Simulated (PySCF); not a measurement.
The same groups moved round the core (butadiene amino+boryl). Isolated molecules, 0 K electronic values unless said otherwise. One relaxed conformer stands for each flexible species; it need not be the lowest. Strings in code marks are SMILES. All members: neutral, multiplicity 1. Level: B3LYP-D3(BJ)/def2-TZVP // PBE0-D4/def2-TZVP (PySCF), beside PBE-D3(BJ)/def2-TZVP // PBE0-D4/def2-TZVP (PySCF) at the same geometries. B3LYP has the VWN-RPA correlation part, as in Gaussian.  Orbital energies are measured against the vacuum level.

```
species         LUMO, PBE (eV)  LUMO, B3LYP-D3(BJ) (eV)
--------------  --------------  -----------------------
`B/C(N)=C\C=C`           -2.95                    -2.29
`BC(=C)C(=C)N`           -2.92                    -2.18
`B/C=C(\N)C=C`           -2.84                    -2.16
`B/C=C/C=C\N`            -2.55                 withheld
`B/C(C=C)=C\N`           -2.33                    -1.62
`B/C=C/C=C/N`            -2.32                    -1.67
`B/C(C=C)=C/N`           -1.87                    -1.14
```

### Question
Fit y = a + b·x, y being the LUMO at the first level, to the 6 complete rows by least squares, with x = the PBE value in eV. Give a, b and the rms residual, and predict the withheld value.

### Answer
Means of the 6 rows: x̄ = -2.5383, ȳ = -1.8433 eV. Σ(x − x̄)² = 0.94388 and Σ(x − x̄)(y − ȳ) = 0.96233, so b = 1.020 and a = ȳ − b·x̄ = 0.746 eV. The rms residual is 0.033 eV. At x = -2.55 the line gives -1.86 eV. The run for `B/C=C/C=C\N` gave -1.90 eV, so the line is off by 0.04 eV, within twice the rms residual.

Codes: PySCF.
